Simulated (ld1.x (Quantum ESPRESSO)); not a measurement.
**BP86 RRKJ dataset for phosphorus (P), scalar-relativistic all-electron reference.**

- Element: P (Z = 15)
- Generator: ld1.x (Quantum ESPRESSO) 7.5
- Type: norm-conserving RRKJ (Kleinman–Bylander form)
- Functional: BP86
- Relativity: scalar-relativistic
- Frozen core: [Ne]
- Valence charge: 5
- Reference configuration: 3s2 3p2 (charge +1)
- Partial waves: 3s (bound): rc 1.25 bohr; 3p (bound): rc 0.65 bohr; 3d channel at -0.05 Ry: rc 1.30 bohr
- Local potential: all-electron potential smoothed inside 0.80 bohr (lloc = -1)
- Core correction: Bessel-smoothed model core inside 0.55 bohr
- rho0: 0.005

Problem. Does the generator finish with these settings?

Solution. No. ld1.x (Quantum ESPRESSO) 7.5 stopped with "compute_chi: n is too large": the Bessel-function wave could not be built (negative determinant in compute_phi), and the routine for χ then failed on it.

The run behind this lasted 0.62 s of wall time on one thread (processor not recorded).
